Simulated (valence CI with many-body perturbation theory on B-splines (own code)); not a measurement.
Cn LXXII: input, log and results

Computed by configuration interaction combined with many-body perturbation theory (CI+MBPT): five valence electrons over a frozen Dirac-Fock core [Kr], radial functions for each j: 7 s, 7 p, 8 d, 6 f, 4 g, 1 h, with the one-electron correlation potential Σ1 (screened to all orders), the two-electron term Σ2, the three-electron term Σ3, Breit, model QED; selected single and double excitations, second order for the rest (own B-spline code, finite nucleus).

Command, and the settings that its task file holds:

```sh
python run_cv.py task.json out
```

```
atom Cn  Z=112  mass_number=285  rms_radius_fm=6.0716
core [Kr]
valence 4d5
avg = 1
basis = M
breit = 1
cap = 40000
capref = 1200
cscale = 1
de = 0.0
dress = 0
eps = 2e-08
h = 0.27
hh = 1
l2 = 3
lcore = 6
maxit = 60
n2 = 5
natural = 1
nlev = 45
nno = [4, 4, 5, 4, 3, 1]
nroot = 26
nsp = [3, 3, 3, 2, 1, 0]
pt2 = 1
qed = 1
rpa = 1
s1 = 1
s2 = 1
s3 = 1
screen = 1
tol = 2e-05
```

It took 2.3 min on 1 thread of Arm Neoverse V1, with other jobs on the host.

Log. The first blocks belong to the next ion, which gives the ionisation energy. Fields: 2J, parity (1 odd), roots, reference size, generating configurations, candidates as configurations/state functions, variational space P, stored matrix elements, Davidson steps; e2 is the range of second-order energies in hartree. The first line gives the box (bohr), its intervals, the orbitals and the steps of their self-consistent field. Window is the range of levels sought, series limit the energy at which the first omitted orbital would enter, core excitation an estimate of the first excitation out of the core, left out the lowest levels not solved, and shifts from estimates the range by which levels moved from their first estimate, all in cm⁻¹.

```
rmax 2.1 intervals 55 orbitals 59 references ['4d5', '4d4 4f', '4d3 4f2', '4d4 5s', '4d2 4f3'] scf 4 t 1.2
2J=0 par=0 roots 2 ref 26 generators 3 cand 4063/7974 P 1366/2549 nnz 1.2e+06 it 4
2J=0 par=0 roots 2 ref 26 generators 8 cand 6615/16650 P 1907/3783 nnz 2.3e+06 it 4
   second order: generators 11 cand 9064/23257 e2 -0.00003 -0.00001
reference levels 1532, estimated 28, window 2052344 1/cm; series limit 26041251, core excitation 2565430
2J=5 par=0 roots 4 ref 183 generators 7 cand 11359/370358 P 652/7998 nnz 1.5e+07 it 5
2J=5 par=0 roots 4 ref 183 generators 13 cand 12538/424271 P 1896/25127 nnz 1.3e+08 it 5
   second order: generators 14 cand 11294/407142 e2 -0.00061 -0.00018
2J=7 par=0 roots 3 ref 192 generators 4 cand 9721/362044 P 499/7983 nnz 1.6e+07 it 4
2J=7 par=0 roots 3 ref 192 generators 9 cand 12637/472922 P 1522/23980 nnz 1.2e+08 it 5
   second order: generators 10 cand 11614/456925 e2 -0.00076 -0.00037
2J=11 par=0 roots 2 ref 150 generators 3 cand 7830/295559 P 632/7954 nnz 1.6e+07 it 4
2J=11 par=0 roots 2 ref 150 generators 8 cand 12227/418468 P 1848/24147 nnz 1.2e+08 it 5
   second order: generators 10 cand 11011/402275 e2 -0.00023 -0.00018
2J=3 par=0 roots 3 ref 141 generators 7 cand 11306/290569 P 711/7996 nnz 1.5e+07 it 4
2J=3 par=0 roots 3 ref 141 generators 9 cand 12449/319577 P 2130/25423 nnz 1.2e+08 it 5
   second order: generators 11 cand 11030/302150 e2 -0.00024 -0.00013
2J=9 par=0 roots 2 ref 181 generators 4 cand 9615/356891 P 504/7963 nnz 1.6e+07 it 4
2J=9 par=0 roots 2 ref 181 generators 8 cand 12534/467390 P 1489/23883 nnz 1.2e+08 it 5
   second order: generators 10 cand 11549/451470 e2 -0.00053 -0.00037
2J=1 par=0 roots 2 ref 77 generators 6 cand 11044/155504 P 1159/7997 nnz 1.4e+07 it 4
2J=1 par=0 roots 2 ref 77 generators 8 cand 11862/168827 P 2454/17462 nnz 5.1e+07 it 5
   second order: generators 10 cand 10567/159362 e2 -0.00010 -0.00009
left out: unestimated 3442337, estimated 2520173, shifts from estimates -395 to 22
operators 3.3
```

The Davidson iterations converged.

The last digits are not significant, and no measured levels were compared; by estimate large intervals hold to a few tenths of a per cent, small ones and those within an open d or f shell to about a per cent. The list stops below the first excitations out of the core. Only levels of the ground parity were solved; by the run's estimate the other parity begins above the list, which can be wrong where configurations are misplaced. The start configuration was taken from a lighter ion of the sequence.

- Valence energy: -1039.884 hartree
- Ionisation energy: 5328.6 eV
- Reference configurations for the orbitals: 4d5, 4d4 4f, 4d3 4f2, 4d4 5s, 4d2 4f3
- Radial orbitals: 59
- Box radius: 2.074 bohr
- Largest variational space: 25423
- Lowest levels: (4d3/2^4 4d5/2) J=5/2 0, (4d3/2^3 4d5/2^2) J=5/2 [a] 1188300, (4d3/2^3 4d5/2^2) J=7/2 [a] 1249800, (4d3/2^3 4d5/2^2) J=11/2 1261000, (4d3/2^3 4d5/2^2) J=3/2 [a] 1261500, (4d3/2^3 4d5/2^2) J=9/2 1292200, (4d3/2^3 4d5/2^2) J=5/2 [b] 1315700, (4d3/2^3 4d5/2^2) J=7/2 [b] 1336800, (4d3/2^3 4d5/2^2) J=1/2 1346700, (4d3/2^3 4d5/2^2) J=3/2 [b] 1448500 cm⁻¹

Levels are named by their leading jj configuration (3d3/2^4 stands for four electrons in 3d with j = 3/2), which in mixed levels can hold well under half, so a name can repeat and another be missing. Letters in brackets count levels of one name in rising energy.
